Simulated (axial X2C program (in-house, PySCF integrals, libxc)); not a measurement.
# Curves of MdNC⁺ from open-shell CI on f13 s0

Calculated with an axial X2C code built on PySCF integrals: two-component X2C with atomic mean-field Coulomb and Gaunt terms, basis Md dyall-v3z, N dyall-v3z, C dyall-v3z (cores contracted in-house). Orbitals come from Hartree–Fock averaged over the configuration Md f13 s0; CI then distributes these electrons over the f, s shells of Md.

Scan along the Md–N bond with NC moving as one mass, its bond held at 1.170 Å; masses Md 258.098 u, N 14.003 u, C 12.000 u. Energies in cm⁻¹ from the lowest point; levels are followed by energy order within each Ω. Lowest level at 2.190 Å: 100% f13.

| R (Å) | (1)Ω=1/2 | (1)Ω=3/2 | (1)Ω=5/2 | (1)Ω=7/2 | (2)Ω=1/2 | (2)Ω=3/2 |
| --- | --- | --- | --- | --- | --- | --- |
| 2.037 | 1668 | 2282 | 3042 | 4035 | 17594 | 18532 |
| 2.113 | 347 | 931 | 1694 | 2705 | 16285 | 17175 |
| 2.190 | 0 | 549 | 1301 | 2305 | 15943 | 16781 |
| 2.278 | 503 | 1011 | 1738 | 2715 | 16447 | 17226 |
| 2.365 | 1676 | 2143 | 2838 | 3776 | 17617 | 18340 |
| 2.464 | 3564 | 3988 | 4640 | 5525 | 19501 | 20160 |
| 2.584 | 6340 | 6715 | 7314 | 8128 | 22270 | 22859 |

(1) Fit the curves (1)Ω=1/2, (1)Ω=3/2, (1)Ω=5/2, (1)Ω=7/2, (2)Ω=1/2, (2)Ω=3/2 near their minima.

Dynamic correlation is missing, so gaps between terms are too wide and other configurations may lie lower; the lowest level listed is that of this model, not necessarily the ground state. At most 4 roots were kept for each Ω > 0 (twice that for Ω = 0) within 2.2 eV of the lowest, so higher up levels can be missing between those listed; levels with Ω > 0 are doubly degenerate and listed once, Ω = 0 levels singly. States that fill the shells left empty in the average are placed too high. The molecule was held linear; bending was not examined.

Answers

(1) From the open-shell CI curves, Te from the lowest:

```csv
level,Te (cm⁻¹),Re (Å),ωe (cm⁻¹)
(1)Ω=1/2,0,2.184,427.4
(1)Ω=3/2,551,2.187,424.0
(1)Ω=5/2,1304,2.189,419.7
(1)Ω=7/2,2307,2.191,413.8
(2)Ω=1/2,15943,2.183,426.5
(2)Ω=3/2,16784,2.189,421.9
```

Without dynamic correlation distances can be off by several hundredths of an Å (long for ionic bonds, short for multiple bonds) and the wavenumbers are rough.

Time and hardware: 9 timed runs behind this (inputs of 3 atoms) took 4.1 to 83 s of wall time each (median 6.8 s), on one thread of AMD EPYC 7R43 (Zen 3). The hosts were shared with other jobs, which can slow a run.
